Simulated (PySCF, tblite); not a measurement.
Isomers of C7H10N (doublet state), one GFN2-xTB conformer each. Single-point energies are computed at B3LYP/pcH-1 (PySCF, gas phase, no added dispersion term), electronic only. GFN2-xTB treats the open shell by occupation alone, and not every SCF solution was tested for stability.

**Question.** Rank them by B3LYP/pcH-1 energy, lowest first (kcal/mol).
A. `[CH3:1][NH:2][C@@:3]12[CH:4]=[CH:5][CH2:6][C:7]1[CH2:8]2` (doublet state) with C1–N2–C3–C4 -64°
B. `[CH3:1][N:2][C@@H:3]1[C@@H:4]2[CH2:5][C@H:6]3[C@@H:7]2[C@@H:8]13` (doublet state) with C1–N2–C3–C4 -151°
C. `[CH3:1][NH:2][C@@:3]12[CH:4]=[C:5][CH2:6][C@@H:7]1[CH2:8]2` (doublet state) with C1–N2–C3–C4 -65°
D. `[CH:1]#[C:2][C@H:3]1[CH2:4][CH:5][NH:6][CH2:7][CH2:8]1` (doublet state) with C2–C3–C4–C5 72°, C3–C4–C5–N6 43°, C4–C5–N6–C7 -44°, C5–N6–C7–C8 50°
E. `[CH2:1]=[CH:2][CH2:3][N:4]1[CH:5][CH2:6][CH:7]=[CH:8]1` (doublet state) with C1–C2–C3–N4 -118°, C2–C3–N4–C5 -91°
F. `[CH3:1][C:2]1=[CH:3][CH:4]=[CH:5][C@@H:6]1[CH2:7][NH:8]` (doublet state) with C5–C6–C7–N8 71°, C6–C7–N8–H 11°
G. `[CH2:1]=[N:2][C@@H:3]1[CH2:4][CH2:5][C@@H:6]2[CH:7][C@H:8]12` (doublet state) with C1–N2–C3–C4 107°, N2–C3–C4–C5 -162°, C3–C4–C5–C6 34°, C4–C5–C6–C7 41°, C5–C6–C7–C8 -94°
H. `[CH3:1][C:2]1=[CH:3][C@@:4]2([NH:5])[CH2:6][C@H:7]2[CH2:8]1` (doublet state) with C3–C4–N5–H 0°

**Answer.** H (0.0), E (0.3), F (1.5), D (11.8), G (21.4), A (25.6), C (29.6), B (44.4).

As drawn, the lowest has an N–H bond, which the highest lacks; the highest has a four-membered ring, which the lowest lacks. Neighbours under 5.0 kcal/mol apart (CC1=C[C@@]2([NH])C[C@H]2C1 and C=CCN1[CH]CC=C1; C=CCN1[CH]CC=C1 and CC1=CC=C[C@@H]1C[NH]; C=N[C@@H]1CC[C@@H]2[CH][C@@H]21 and CN[C@@]12C=CC[C]1C2; CN[C@@]12C=CC[C]1C2 and CN[C@@]12C=[C]C[C@@H]1C2) can change places with a better method, another conformer or zero-point energy. GFN2-xTB itself gives, in the same order: 0.0, 0.9, 16.0, 17.5, 20.6, 25.0, 26.1, 22.9. Both levels put the same isomer lowest; measured from each level's own lowest isomer, the values differ by up to 21.5 kcal/mol (C[N][C@@H]1[C@@H]2C[C@H]3[C@@H]2[C@H]31: 22.9 against 44.4).

**Question.** What happens when harmonic zero-point energies from GFN2-xTB frequencies are added?

**Answer.** 
```csv
SMILES,ZPE (kcal/mol),electronic (kcal/mol),with ZPE (kcal/mol)
CC1=C[C@@]2([NH])C[C@H]2C1,93.9,0.0,0.9
C=CCN1[CH]CC=C1,92.7,0.3,0.0
CC1=CC=C[C@@H]1C[NH],92.4,1.5,0.9
C#C[C@H]1C[CH]NCC1,94.3,11.8,13.1
C=N[C@@H]1CC[C@@H]2[CH][C@@H]21,94.2,21.4,22.6
CN[C@@]12C=CC[C]1C2,94.1,25.6,26.7
CN[C@@]12C=[C]C[C@@H]1C2,94.7,29.6,31.3
C[N][C@@H]1[C@@H]2C[C@H]3[C@@H]2[C@H]31,94.3,44.4,45.7
```

The zero-point energies span 2.3 kcal/mol. C=CCN1[CH]CC=C1 becomes the lowest.

Wall time of the runs with 18 atoms in the input: PySCF (8 runs), 74 to 92 s each. They ran on one thread of various Arm Neoverse and Intel Xeon processors. Each time covers all that its run computed. The hosts were shared with other jobs.
